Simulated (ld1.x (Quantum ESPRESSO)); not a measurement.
**Cutoff test, Pu (Z = 94), ultrasoft**

```json
{
  "Element": "plutonium (Pu)",
  "Generator": "ld1.x (Quantum ESPRESSO) 7.5",
  "Type": "ultrasoft",
  "Functional": "PBE",
  "Relativity": "scalar-relativistic",
  "Frozen core": "[Xe] 4f14 5d10",
  "Valence charge": "16",
  "Reference configuration": "5f6 6s2 6p6 6d0 7s2 7p0",
  "Partial waves": "6s (bound): rcut 1.80, rcutus 2.50 bohr; 7s (bound): rcut 1.80, rcutus 2.50 bohr; 6p (bound): rcut 2.90, rcutus 3.35 bohr; 7p (bound, empty): rcut 2.90, rcutus 3.35 bohr; 6d (bound, empty): rcut 3.15, rcutus 4.35 bohr; 6d channel at 0.4 Ry: rcut 3.15, rcutus 4.35 bohr; 5f (bound): rcut 0.90, rcutus 1.15 bohr; 5f channel at 5 Ry: rcut 0.90, rcutus 1.15 bohr",
  "Local potential": "all-electron potential smoothed inside 3.40 bohr (lloc = -2)",
  "Core correction": "none",
  "Augmentation charge": "PSQ, radius 0.80 bohr"
}
```

The pseudo-atom Hamiltonian at the reference potential is diagonalised in spherical Bessel functions j_l(qr) that vanish at 20 bohr, with q² up to the cutoff. All-electron valence levels (Ry): 6s -3.6025, 7s -0.2831, 6p -1.6449, 7p -0.0707, 6d -0.0967, 5f -0.1449.

How do the lowest levels (Ry) of each channel move with the cutoff, and are there ghosts?

```json
{"cutoff (Ry)": "8", "s #1": "-3.5994", "s #2": "-0.2551", "p #1": "-1.6447", "p #2": "-0.0555", "d #1": "-0.0967", "d #2": "0.0540", "f #1": "0.0946", "Σ f·Δε (mRy)": "1501.8"}
{"cutoff (Ry)": "15", "s #1": "-3.6022", "s #2": "-0.2821", "p #1": "-1.6449", "p #2": "-0.0703", "d #1": "-0.0967", "d #2": "0.0540", "f #1": "0.0946", "Σ f·Δε (mRy)": "1440.7"}
{"cutoff (Ry)": "30", "s #1": "-3.6025", "s #2": "-0.2831", "p #1": "-1.6449", "p #2": "-0.0706", "d #1": "-0.0967", "d #2": "0.0540", "f #1": "0.0945", "Σ f·Δε (mRy)": "1437.4"}
{"cutoff (Ry)": "45", "s #1": "-3.6025", "s #2": "-0.2831", "p #1": "-1.6449", "p #2": "-0.0706", "d #1": "-0.0967", "d #2": "0.0540", "f #1": "0.0942", "Σ f·Δε (mRy)": "1435.6"}
{"cutoff (Ry)": "70", "s #1": "-3.6025", "s #2": "-0.2831", "p #1": "-1.6449", "p #2": "-0.0706", "d #1": "-0.0967", "d #2": "0.0540", "f #1": "-0.0535", "Σ f·Δε (mRy)": "549.6"}
{"cutoff (Ry)": "100", "s #1": "-3.6025", "s #2": "-0.2831", "p #1": "-1.6449", "p #2": "-0.0706", "d #1": "-0.0967", "d #2": "0.0540", "f #1": "-0.1428", "Σ f·Δε (mRy)": "13.7"}
{"cutoff (Ry)": "160", "s #1": "-3.6025", "s #2": "-0.2831", "p #1": "-1.6449", "p #2": "-0.0706", "d #1": "-0.0967", "d #2": "0.0540", "f #1": "-0.1448", "Σ f·Δε (mRy)": "1.8"}
{"cutoff (Ry)": "230", "s #1": "-3.6025", "s #2": "-0.2831", "p #1": "-1.6449", "p #2": "-0.0706", "d #1": "-0.0967", "d #2": "0.0540", "f #1": "-0.1450", "Σ f·Δε (mRy)": "0.5"}
{"cutoff (Ry)": "400", "s #1": "-3.6025", "s #2": "-0.2831", "p #1": "-1.6449", "p #2": "-0.0706", "d #1": "-0.0967", "d #2": "0.0540", "f #1": "-0.1451", "Σ f·Δε (mRy)": "0.0"}
```

Result: no extra level below or beside the all-electron valence levels (s, p, d, f tested); 10 mRy is reached at 110 Ry and 1 mRy at 180 Ry.

Test run stopped at test 3 of 7 (negative rho).

Cost: the run behind this took 2.5 s of wall time on one thread (processor not recorded).
